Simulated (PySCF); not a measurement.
Someone meant to run PySCF with B3LYP/STO-3G on C4H12O2Si, singlet, at a GFN2-xTB geometry.

The PySCF input:
```python
from pyscf import gto, scf, dft

mol = gto.M(
    atom='''
C    -2.04448569   -1.42504237    0.50157321
O    -0.72766379   -0.96783355    0.60420261
Si   -0.03861108    0.32829990   -0.12649543
C    -0.79130443    1.98119988    0.41820792
C    -0.12304275    0.11850811   -2.02416713
O     1.47789858    0.38302498    0.45039361
C     2.43946984   -0.63436435    0.46225328
H    -2.14167265   -2.30788577    1.13463031
H    -2.28601463   -1.69261196   -0.52988191
H    -2.74855078   -0.66103992    0.83931906
H    -1.81913215    2.06843940    0.07965383
H    -0.24124933    2.82357068    0.01536447
H    -0.78920165    2.07462366    1.49947239
H     0.23206785   -0.86394160   -2.32751030
H     0.48841885    0.85714329   -2.53312402
H    -1.13675836    0.22640459   -2.39953033
H     3.26653155   -0.30236234    1.09086386
H     2.02211084   -1.55768690    0.86642662
H     2.80830569   -0.82419060   -0.54872151
''',
    basis='sto-3g',
    verbose=4,
    charge=1,
)

mf = dft.RKS(mol)
mf.xc = 'b3lyp'
mf.kernel()
```

It wrote (shortened):

```
Traceback (most recent call last):
  File "input.py", line 3, in <module>
  File "site-packages/pyscf/gto/mole.py", line 119, in M
  File "site-packages/pyscf/gto/mole.py", line 2604, in build
  File "site-packages/pyscf/gto/mole.py", line 2392, in nelec
RuntimeError: Electron number 65 and spin 0 are not consistent
Note mol.spin = 2S = Nalpha - Nbeta, not 2S+1
```

Task: What went wrong, and how is it mended?

Result: The charge was typed as 1. The program stops before any SCF cycle: `RuntimeError: Electron number 65 and spin 0 are not consistent`. Mend: charge=0.
```diff
     basis='sto-3g',
-    charge=1,
 )
```
The mended run converges to -592.30514 Eh.
